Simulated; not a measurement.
All-electron atom: Cu XV in [Ne] 3s2 3p3. Calculated with a radial shooting solver on a logarithmic mesh with Libxc functionals: scalar-relativistic Kohn-Sham, PBE, spin-unpolarised, spherical densities, point nucleus.

X-ray form factor f0, the Fourier transform of the density (f0(0) = 15):

sin(theta)/lambda (1/angstrom),f0 (electrons)
0.05,14.953
0.1,14.813
0.15,14.586
0.2,14.280
0.25,13.904
0.3,13.471
0.4,12.488
0.5,11.435
0.6,10.403
0.8,8.628
1,7.340
1.25,6.231
1.5,5.377
2,3.895

Time and hardware: the run behind this took 0.06 s (wall time) on one thread (processor not recorded).
